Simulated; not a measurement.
Reactions of BH$_{8}$NSi$_{2}$ (`[SiH3]BN[SiH3]`).

Program: an electronic-structure code. Geometries: PBE0-D4/def2-TZVP. ΔE: electronic, gas phase. CCSD(T)/CBS is the MP2 limit (def2-TZVPP, def2-QZVPP) plus CCSD(T) − MP2 in def2-TZVPP, frozen cores. This one scheme is used for every species. Functionals use def2-TZVPP. For As, Ge, Sc outer-core shells are correlated without core-valence functions, which leaves a few kJ/mol of doubt a bond. Scalar relativity is left out up to krypton. One conformer a species, not always the lowest.

| reaction | PBE-D4 (kJ/mol) |
| --- | --- |
| `[SiH3]BN[SiH3]` + H₂O → `OB[SiH3]` + `N[SiH3]` | 2 |
| `[SiH3]BN[SiH3]` + `BSC` → `BSCB[SiH3]` + `N[SiH3]` | 136 |
| `[SiH3]BN[SiH3]` + HCl → `[SiH3]BCl` + `N[SiH3]` | 44 |
| `[SiH3]BN[SiH3]` + `NB(F)F` → `FB(F)N[SiH3]` + `BN[SiH3]` | -44 |
| `[SiH3]BN[SiH3]` + `C[SiH2]O` → `C[SiH2]OB[SiH3]` + `N[SiH3]` | 6 |
| `[SiH3]BN[SiH3]` + `[OH][Sc]([F])[Cl]` → `[F][Sc]([Cl])[O][SiH3]` + `BN[SiH3]` | -104 |
| `[SiH3]BN[SiH3]` + `CC` → `CCBN[SiH3]` + SiH₄ | -8 |
| `[SiH3]BN[SiH3]` + `O[AsH2]` → `[SiH3]O[AsH2]` + `BN[SiH3]` | -89 |
| `[SiH3]BN[SiH3]` + `F[SiH](F)S` → `F[SiH](F)S[SiH3]` + `BN[SiH3]` | -73 |
| `[SiH3]BN[SiH3]` + `[OH][GeH2][F]` → `[F][GeH2][O][SiH3]` + `BN[SiH3]` | -93 |

Problem. Give the CCSD(T)/CBS values in the same order. (Best estimate.)

Solution. Computed: 4, 136, 43, -65, 2, -132, -17, -113, -84, -120 kJ/mol.

Largest T1 diagnostic: 0.016, for `[OH][Sc]([F])[Cl]`.

Wall-clock times of runs on species here (2 to 15 atoms): PBE-D4/def2-TZVPP single point (24 runs), 0.25 to 4.2 s each on 2 to 4 threads; PBE0-D4/def2-TZVP vibrational analysis (20 runs), 0.8 s to 2.9 min each on 2 to 4 threads, plus one NVIDIA H100 GPU for one of the runs. They ran on various AMD EPYC, Arm Neoverse and Intel Xeon processors (where recorded). Some hosts and some GPUs were shared with other jobs. The program was a development build.
